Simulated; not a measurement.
The numbers below are computed, except where a source is named.
Exchange energies: the exact (Fock) value of the Kohn-Sham orbitals and density-functional approximations, as 100 (|E| - |E exact|)/|E exact|, negative where the magnitude is too small. Species: Fr [Rn] 7s1; Li [He] 2s1; N4+ [He] 2s1; Ne [Ne]; Zn+ [Ar] 3d10 4s1. Code: a radial shooting solver on a logarithmic mesh with Libxc functionals. Model: non-relativistic Kohn-Sham, exchange-only B88, spin-polarised, spherical densities, point nucleus. Every spin shell is full or empty, so the densities are truly spherical. Functionals are evaluated on that one density, not self-consistently.

| functional | Fr | Li | N4+ | Ne | Zn+ |
|---|---|---|---|---|---|
| exact (hartree) | -394.291 | -1.76993 | -4.66670 | -12.0287 | -69.2795 |
| LDA | -3.70 | -13.51 | -13.29 | -8.68 | -5.67 |
| B88 | +0.02 | -0.10 | -0.33 | +0.48 | +0.40 |
| PBEsol | -1.78 | -5.52 | -5.59 | -3.45 | -2.37 |
| RPBE | -0.27 | +0.62 | +0.29 | +0.65 | +0.22 |
| WC | -0.64 | -3.18 | -3.32 | -1.41 | -0.73 |
| AM05 | -3.52 | -10.46 | -10.38 | -7.34 | -5.13 |
| SOGGA | -1.79 | -5.70 | -5.77 | -3.51 | -2.39 |
| G96 | +0.43 | +0.05 | -0.12 | +0.51 | +0.63 |
| EV93 | -0.58 | +4.91 | +4.33 | +2.48 | +0.53 |
| TPSS | -0.49 | +0.47 | +0.36 | +0.81 | +0.31 |
| SCAN | +0.01 | +0.17 | -0.13 | +0.61 | +0.47 |
| Tao-Mo | -0.87 | +0.64 | +0.48 | +0.58 | -0.28 |
| TASK | -1.79 | -0.69 | -1.60 | -2.46 | -2.42 |
| MVS | +0.03 | +0.13 | -0.27 | +0.22 | +0.22 |

Cost: 5 timed runs behind this needed 0.12 to 0.44 s of wall time each (median 0.16 s), on one thread (processor not recorded).
